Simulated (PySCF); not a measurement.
Ligand exchange on a metal centre used in film growth or etching (Mo Cl-NH2). Isolated molecules, 0 K electronic values unless said otherwise. One relaxed conformer stands for each flexible species; it need not be the lowest.

Method: PySCF with TPSSh-D3(BJ)/def2-TZVP // TPSS-D3(BJ)/def2-SVP. 

```tsv
species	HOMO (eV)	charge on the central atom (Mulliken) (e)	HOMO–LUMO gap (eV)
0 of 6 Cl replaced by NH2	-8.49	0.78	2.27
1 of 6 Cl replaced by NH2 ([Mo(Cl)5(NH2)])	-7.73	0.81	1.95
2 of 6 Cl replaced by NH2 ([Mo(Cl)4(NH2)2])	-7.35	0.89	2.26
3 of 6 Cl replaced by NH2	-7.26	0.98	2.96
4 of 6 Cl replaced by NH2	-6.26	1.11	2.56
5 of 6 Cl replaced by NH2 ([Mo(Cl)(NH2)5])	-5.84	1.31	2.83
6 of 6 Cl replaced by NH2	-5.43	1.58	3.26
```
